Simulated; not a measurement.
Geometry optimisation, RKS PBE/STO-3G.

The input (input.yaml):

```yaml
crystal:
  periodic: [false, false, false]
  atoms:
    - { symbol: Si, position_ang: [0.0, 0.0, 0.0] }
    - { symbol: O, position_ang: [0.0, 0.0, 1.68] }
    - { symbol: C, position_ang: [-1.1112, -0.3437, 2.4945] }
    - { symbol: H, position_ang: [-1.814, -0.9775, 1.9143] }
    - { symbol: H, position_ang: [-0.7584, -0.9037, 3.3856] }
    - { symbol: H, position_ang: [-1.6313, 0.5809, 2.8212] }
    - { symbol: "N", position_ang: [1.7163, 0.0, -0.6061] }
    - { symbol: H, position_ang: [2.2145, -0.918, -0.7868] }
    - { symbol: H, position_ang: [2.2175, 0.918, -0.7783] }
    - { symbol: "N", position_ang: [-0.8572, 1.4851, -0.6061] }
    - { symbol: H, position_ang: [-1.8773, 1.43, -0.8888] }
    - { symbol: H, position_ang: [-0.3367, 2.4058, -0.6766] }
    - { symbol: C, position_ang: [-0.8808, -1.5259, -0.6227] }
    - { symbol: H, position_ang: [-1.3804, -2.0377, 0.2261] }
    - { symbol: H, position_ang: [-1.6409, -1.2332, -1.3768] }
    - { symbol: H, position_ang: [-0.1449, -2.2146, -1.0879] }
basis:
  gaussian: { orbitals: STO-3G }
hamiltonian:
  xc: pbe
relax:
  f_tol: 0.02
  max_steps: 40
```

Command:

```bash
$ dft run input.yaml --threads 1 --pin off --max-ram 2048MiB --backend cpu --events-out ev --progress --plain --runs-dir out
```

Problem. Where does it end, and by what steps?

Solution. It did not converge within its limit. The force dipped under the threshold on the way, but the program's further checks kept it going. Limits of this set-up: minimal basis. After 39 steps the energy has fallen by 0.994 eV; H8 moved furthest, 1.35 Å.

| step | energy less start (eV) | largest force component (eV/Å) | accepted |
| --- | --- | --- | --- |
| 0 | 0.0000 | 2.421 | yes |
| 2 | -0.7180 | 0.891 | yes |
| 4 | -0.8487 | 0.929 | yes |
| 6 | -0.9182 | 0.843 | yes |
| 8 | -0.9570 | 0.250 | yes |
| 10 | -0.9663 | 0.047 | yes |
| 12 | -0.9678 | 0.020 | yes |
| 14 | -0.9689 | 0.016 | yes |
| 16 | -0.9711 | 0.072 | yes |
| 18 | -0.9740 | 0.079 | yes |
| 20 | -0.9709 | 0.198 | no |
| 22 | -0.9774 | 0.138 | yes |
| 24 | -0.9806 | 0.063 | yes |
| 26 | -0.9795 | 0.191 | no |
| 28 | -0.9836 | 0.175 | yes |
| 30 | -0.9868 | 0.076 | yes |
| 32 | -0.9894 | 0.141 | yes |
| 34 | -0.9913 | 0.054 | yes |
| 36 | -0.9925 | 0.071 | yes |
| 38 | -0.9932 | 0.085 | yes |
| 39 | -0.9935 | 0.035 | yes |

```xyz
16
Properties=species:S:1:pos:R:3
Si 0.023 -0.100 -0.081
O 0.326 -0.247 1.628
C -0.922 -0.407 2.381
H -1.505 -1.325 2.108
H -0.650 -0.498 3.458
H -1.623 0.465 2.293
N 1.693 -0.174 -0.723
H 2.340 0.109 0.075
H 1.803 0.633 -1.406
N -0.744 1.427 -0.618
H -1.788 1.390 -0.436
H -0.422 2.230 -0.004
C -1.041 -1.489 -0.779
H -2.103 -1.383 -0.502
H -0.980 -1.492 -1.880
H -0.693 -2.473 -0.423
```

Time of the run: 2.6 min on 1 thread of Arm Neoverse V1, on a shared host, peak memory 0.15 GiB.
